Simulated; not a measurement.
Molecular dynamics of CH₆OSSi₂

Input:

```yaml
crystal:
  periodic: [false, false, false]
  atoms:
    - { symbol: S, position_ang: [-0.384968, 2.59111, -0.487941] }
    - { symbol: C, position_ang: [0.352447, 1.147728, -0.144387] }
    - { symbol: O, position_ang: [0.239613, -0.419225, 1.825052] }
    - { symbol: Si, position_ang: [-0.418343, -1.491318, 0.781022] }
    - { symbol: Si, position_ang: [0.403994, -0.375317, -1.233976] }
    - { symbol: H, position_ang: [-0.393284, 3.192861, 0.759582] }
    - { symbol: H, position_ang: [0.517221, 0.644952, 0.999882] }
    - { symbol: H, position_ang: [0.072516, -2.916596, 0.856101] }
    - { symbol: H, position_ang: [-1.924511, -1.520678, 0.640167] }
    - { symbol: H, position_ang: [1.868425, -0.691228, -1.40249] }
    - { symbol: H, position_ang: [-0.267708, -0.219288, -2.572612] }
basis:
  gaussian: { orbitals: def2-SVP }
hamiltonian:
  xc: pbe
  dispersion: d4
md:
  timestep: 0.5
  n_steps: 200
  ensemble: nve
  temperature: 100.0
  initial_velocities: maxwell_boltzmann
  seed: 6437
```

Command:

```bash
$ dft run input.yaml --threads 2 --pin off --max-ram 3072MiB --backend cpu --events-out ev --progress --plain --runs-dir out
```

It starts at the highest image of a converged band. Of that band: The profile has 2 maxima (images 2, 6) with wells between them (image 4): this band takes more than one step, which may be the mechanism or a detour left from its start path. Neighbouring images differ by up to 1.3 eV, so the band resolves the path poorly. A vibrational analysis at the climbing image gives one clearly imaginary mode, 740i cm⁻¹: a first-order saddle point.

Output, in part (one step line in 4, the closing report, with atoms numbered from 0):

```
md step     0: t =     0.00 fs  T =   100.0 K  F+E_penalty+E_count = -29743.29295081 eV  E_kin = 0.116334 eV  conserved = -29743.17661681 eV  (44 SCF iters)
md step     4: t =     2.00 fs  T =    79.7 K  F+E_penalty+E_count = -29743.26912401 eV  E_kin = 0.092723 eV  conserved = -29743.17640102 eV  (34 SCF iters)
md step     8: t =     4.00 fs  T =    55.4 K  F+E_penalty+E_count = -29743.24067393 eV  E_kin = 0.064474 eV  conserved = -29743.17620014 eV  (34 SCF iters)
md step    12: t =     6.00 fs  T =    64.5 K  F+E_penalty+E_count = -29743.25141195 eV  E_kin = 0.075053 eV  conserved = -29743.17635922 eV  (34 SCF iters)
md step    16: t =     8.00 fs  T =    78.3 K  F+E_penalty+E_count = -29743.26767232 eV  E_kin = 0.091078 eV  conserved = -29743.17659417 eV  (34 SCF iters)
md step    20: t =    10.00 fs  T =    58.8 K  F+E_penalty+E_count = -29743.24485334 eV  E_kin = 0.068458 eV  conserved = -29743.17639580 eV  (34 SCF iters)
md step    24: t =    12.00 fs  T =    44.5 K  F+E_penalty+E_count = -29743.22797379 eV  E_kin = 0.051791 eV  conserved = -29743.17618302 eV  (34 SCF iters)
md step    28: t =    14.00 fs  T =    68.9 K  F+E_penalty+E_count = -29743.25673391 eV  E_kin = 0.080187 eV  conserved = -29743.17654711 eV  (34 SCF iters)
md step    32: t =    16.00 fs  T =    73.0 K  F+E_penalty+E_count = -29743.26151987 eV  E_kin = 0.084935 eV  conserved = -29743.17658450 eV  (34 SCF iters)
md step    36: t =    18.00 fs  T =    48.4 K  F+E_penalty+E_count = -29743.23249619 eV  E_kin = 0.056249 eV  conserved = -29743.17624731 eV  (34 SCF iters)
md step    40: t =    20.00 fs  T =    51.5 K  F+E_penalty+E_count = -29743.23625794 eV  E_kin = 0.059932 eV  conserved = -29743.17632567 eV  (34 SCF iters)
md step    44: t =    22.00 fs  T =    71.0 K  F+E_penalty+E_count = -29743.25912131 eV  E_kin = 0.082559 eV  conserved = -29743.17656209 eV  (34 SCF iters)
md step    48: t =    24.00 fs  T =    72.5 K  F+E_penalty+E_count = -29743.26070547 eV  E_kin = 0.084367 eV  conserved = -29743.17633823 eV  (34 SCF iters)
md step    52: t =    26.00 fs  T =    84.2 K  F+E_penalty+E_count = -29743.27441028 eV  E_kin = 0.097903 eV  conserved = -29743.17650694 eV  (34 SCF iters)
md step    56: t =    28.00 fs  T =    86.2 K  F+E_penalty+E_count = -29743.27678819 eV  E_kin = 0.100332 eV  conserved = -29743.17645587 eV  (34 SCF iters)
md step    60: t =    30.00 fs  T =    83.6 K  F+E_penalty+E_count = -29743.27360499 eV  E_kin = 0.097295 eV  conserved = -29743.17631023 eV  (34 SCF iters)
md step    64: t =    32.00 fs  T =    99.4 K  F+E_penalty+E_count = -29743.29206613 eV  E_kin = 0.115587 eV  conserved = -29743.17647918 eV  (34 SCF iters)
md step    68: t =    34.00 fs  T =   103.7 K  F+E_penalty+E_count = -29743.29720248 eV  E_kin = 0.120618 eV  conserved = -29743.17658406 eV  (34 SCF iters)
md step    72: t =    36.00 fs  T =    84.1 K  F+E_penalty+E_count = -29743.27402844 eV  E_kin = 0.097796 eV  conserved = -29743.17623237 eV  (34 SCF iters)
md step    76: t =    38.00 fs  T =    97.4 K  F+E_penalty+E_count = -29743.28966292 eV  E_kin = 0.113302 eV  conserved = -29743.17636078 eV  (34 SCF iters)
md step    80: t =    40.00 fs  T =   121.6 K  F+E_penalty+E_count = -29743.31811764 eV  E_kin = 0.141415 eV  conserved = -29743.17670241 eV  (33 SCF iters)
md step    84: t =    42.00 fs  T =   100.0 K  F+E_penalty+E_count = -29743.29270960 eV  E_kin = 0.116333 eV  conserved = -29743.17637657 eV  (34 SCF iters)
md step    88: t =    44.00 fs  T =    85.1 K  F+E_penalty+E_count = -29743.27526860 eV  E_kin = 0.099047 eV  conserved = -29743.17622136 eV  (34 SCF iters)
md step    92: t =    46.00 fs  T =   103.2 K  F+E_penalty+E_count = -29743.29668740 eV  E_kin = 0.120103 eV  conserved = -29743.17658438 eV  (34 SCF iters)
md step    96: t =    48.00 fs  T =   101.4 K  F+E_penalty+E_count = -29743.29435656 eV  E_kin = 0.117918 eV  conserved = -29743.17643812 eV  (33 SCF iters)
md step   100: t =    50.00 fs  T =    96.9 K  F+E_penalty+E_count = -29743.28916813 eV  E_kin = 0.112759 eV  conserved = -29743.17640944 eV  (34 SCF iters)
md step   104: t =    52.00 fs  T =   100.9 K  F+E_penalty+E_count = -29743.29384077 eV  E_kin = 0.117415 eV  conserved = -29743.17642548 eV  (34 SCF iters)
md step   108: t =    54.00 fs  T =   109.3 K  F+E_penalty+E_count = -29743.30356790 eV  E_kin = 0.127190 eV  conserved = -29743.17637778 eV  (34 SCF iters)
md step   112: t =    56.00 fs  T =   125.3 K  F+E_penalty+E_count = -29743.32228485 eV  E_kin = 0.145711 eV  conserved = -29743.17657370 eV  (34 SCF iters)
md step   116: t =    58.00 fs  T =   116.0 K  F+E_penalty+E_count = -29743.31146795 eV  E_kin = 0.134966 eV  conserved = -29743.17650149 eV  (34 SCF iters)
md step   120: t =    60.00 fs  T =   101.3 K  F+E_penalty+E_count = -29743.29404540 eV  E_kin = 0.117823 eV  conserved = -29743.17622264 eV  (34 SCF iters)
md step   124: t =    62.00 fs  T =   117.8 K  F+E_penalty+E_count = -29743.31365740 eV  E_kin = 0.137029 eV  conserved = -29743.17662811 eV  (34 SCF iters)
md step   128: t =    64.00 fs  T =   111.4 K  F+E_penalty+E_count = -29743.30593488 eV  E_kin = 0.129556 eV  conserved = -29743.17637881 eV  (34 SCF iters)
md step   132: t =    66.00 fs  T =   112.4 K  F+E_penalty+E_count = -29743.30707381 eV  E_kin = 0.130735 eV  conserved = -29743.17633896 eV  (34 SCF iters)
md step   136: t =    68.00 fs  T =   127.9 K  F+E_penalty+E_count = -29743.32538125 eV  E_kin = 0.148775 eV  conserved = -29743.17660590 eV  (34 SCF iters)
md step   140: t =    70.00 fs  T =   120.7 K  F+E_penalty+E_count = -29743.31676372 eV  E_kin = 0.140468 eV  conserved = -29743.17629526 eV  (34 SCF iters)
md step   144: t =    72.00 fs  T =   133.9 K  F+E_penalty+E_count = -29743.33226933 eV  E_kin = 0.155788 eV  conserved = -29743.17648104 eV  (35 SCF iters)
md step   148: t =    74.00 fs  T =   140.5 K  F+E_penalty+E_count = -29743.34007102 eV  E_kin = 0.163431 eV  conserved = -29743.17663952 eV  (34 SCF iters)
md step   152: t =    76.00 fs  T =   116.5 K  F+E_penalty+E_count = -29743.31172632 eV  E_kin = 0.135514 eV  conserved = -29743.17621245 eV  (35 SCF iters)
md step   156: t =    78.00 fs  T =   128.3 K  F+E_penalty+E_count = -29743.32563704 eV  E_kin = 0.149211 eV  conserved = -29743.17642625 eV  (34 SCF iters)
md step   160: t =    80.00 fs  T =   142.4 K  F+E_penalty+E_count = -29743.34233515 eV  E_kin = 0.165683 eV  conserved = -29743.17665181 eV  (34 SCF iters)
md step   164: t =    82.00 fs  T =   126.9 K  F+E_penalty+E_count = -29743.32389318 eV  E_kin = 0.147598 eV  conserved = -29743.17629482 eV  (34 SCF iters)
md step   168: t =    84.00 fs  T =   128.7 K  F+E_penalty+E_count = -29743.32627073 eV  E_kin = 0.149766 eV  conserved = -29743.17650449 eV  (34 SCF iters)
md step   172: t =    86.00 fs  T =   125.7 K  F+E_penalty+E_count = -29743.32257422 eV  E_kin = 0.146178 eV  conserved = -29743.17639594 eV  (34 SCF iters)
md step   176: t =    88.00 fs  T =   127.2 K  F+E_penalty+E_count = -29743.32443208 eV  E_kin = 0.148014 eV  conserved = -29743.17641775 eV  (34 SCF iters)
md step   180: t =    90.00 fs  T =   130.4 K  F+E_penalty+E_count = -29743.32819387 eV  E_kin = 0.151648 eV  conserved = -29743.17654622 eV  (34 SCF iters)
md step   184: t =    92.00 fs  T =   120.7 K  F+E_penalty+E_count = -29743.31669875 eV  E_kin = 0.140407 eV  conserved = -29743.17629215 eV  (34 SCF iters)
md step   188: t =    94.00 fs  T =   134.6 K  F+E_penalty+E_count = -29743.33314105 eV  E_kin = 0.156634 eV  conserved = -29743.17650703 eV  (34 SCF iters)
md step   192: t =    96.00 fs  T =   140.4 K  F+E_penalty+E_count = -29743.33989204 eV  E_kin = 0.163324 eV  conserved = -29743.17656844 eV  (34 SCF iters)
md step   196: t =    98.00 fs  T =   126.4 K  F+E_penalty+E_count = -29743.32334757 eV  E_kin = 0.147082 eV  conserved = -29743.17626581 eV  (34 SCF iters)
md step   200: t =   100.00 fs  T =   137.4 K  F+E_penalty+E_count = -29743.33639523 eV  E_kin = 0.159858 eV  conserved = -29743.17653747 eV  (33 SCF iters)
Total energy: -29743.33643380 eV, -1093.0474531847 hartree
Atom 0 at    -0.466541     2.673388    -0.570747 Å, force     0.125818    -0.484255     0.027759 eV/Å
Atom 1 at     0.486471     1.243182    -0.368223 Å, force    -0.130141     0.470075     0.635309 eV/Å
Atom 2 at     0.335273    -0.835845     2.073388 Å, force     0.077433     0.003217    -0.044739 eV/Å
Atom 3 at    -0.540105    -1.507246     0.953564 Å, force    -0.254931    -0.032506    -0.108601 eV/Å
Atom 4 at     0.511071    -0.268500    -1.333469 Å, force     0.009622    -0.179639    -0.012310 eV/Å
Atom 5 at    -0.614242     3.017276     0.750755 Å, force     0.082556     0.000352    -0.089499 eV/Å
Atom 6 at     0.950647     1.128680     0.654005 Å, force    -0.202864    -0.058893    -0.566949 eV/Å
Atom 7 at    -0.187194    -2.887213     0.369696 Å, force    -0.192074     0.293302     0.077523 eV/Å
Atom 8 at    -2.057076    -1.214005     0.832104 Å, force     0.547677    -0.126405    -0.118941 eV/Å
Atom 9 at     1.867057    -0.925773    -1.332831 Å, force    -0.160097     0.006069     0.052931 eV/Å
Atom 10 at    -0.198209    -0.302982    -2.669146 Å, force     0.097003     0.108682     0.147518 eV/Å
Dipole moment:    -0.186917     0.490896    -0.596520 e Å
```

All steps were run. The conserved energy stayed within 0.04 meV per atom of its start (net change 0.0073 meV per atom), so the integration is sound. A run of 0.1 ps of so small a system gives no equilibrium averages. The orbitals stay closed-shell, which can raise the energy where a bond breaks towards radicals; this wasn't checked here.

The step under study would form O3–H7 and break C2–H7. These pairs go: O3–H7 1.37 → 2.50 Å, C2–H7 1.26 → 1.13 Å. In the last frame they stand as before the step (other bonds may differ from the relaxed reactants and products). Also parted: Si4–Si5 2.45 → 2.81 Å. It ends as CH4SSi + H2OSi. Pairs count as bonded within 1.25 times the sum of covalent radii (0.12 Å more for H–H).

Last frame:

```xyz
11
Properties=species:S:1:pos:R:3
S -0.467 2.673 -0.571
C 0.486 1.243 -0.368
O 0.335 -0.836 2.073
Si -0.540 -1.507 0.954
Si 0.511 -0.269 -1.333
H -0.614 3.017 0.751
H 0.951 1.129 0.654
H -0.187 -2.887 0.370
H -2.057 -1.214 0.832
H 1.867 -0.926 -1.333
H -0.198 -0.303 -2.669
```

Time of the run: 8.2 min on 2 threads of Arm Neoverse V1 (shared host), peak memory 0.16 GiB.
